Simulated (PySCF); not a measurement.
Finite-field polarisability of In⁻ (indium, charge -1)

[Kr] 4d10 5s2 5p2, high-spin 3P determinant. Calculation: PySCF 2.14, in def2-QZVPPD with the def2 core potential (28 electrons) (8s6p5d4f1g, 88 functions); scalar relativity through the core potential. Frozen: 4s2 4p6 4d10. Energy changes in a uniform field (μhartree):

```
axis   F (au)        HF       MP2      CCSD   CCSD(T)
   x    0.001   -92.358   -86.373   -88.917   -89.004
   x    0.002  -369.410  -345.514  -355.661  -356.004
   y  0.00067   -98.996   -88.462   -91.597   -91.247
   y  0.00134  -396.649  -353.858  -366.557  -365.081
   z  0.00067   -98.996   -88.462   -91.597   -91.247
   z  0.00134  -396.649  -353.858  -366.557  -365.081
```

Q: Derive α along x at CCSD(T) from the two fields.

A: With ΔE = −αF²/2 − γF⁴/24, α = −(16 ΔE(F) − ΔE(2F))/(6F²) = 178.0 bohr³.

Q: And the mean polarisability at each level?

A: HF 355.4, MP2 320.3, CCSD 331.3, CCSD(T) 330.3 bohr³.

The polarisability of an anion needs two sets of diffuse s and p functions; this basis lacks them, so these values show the method and not the converged property.
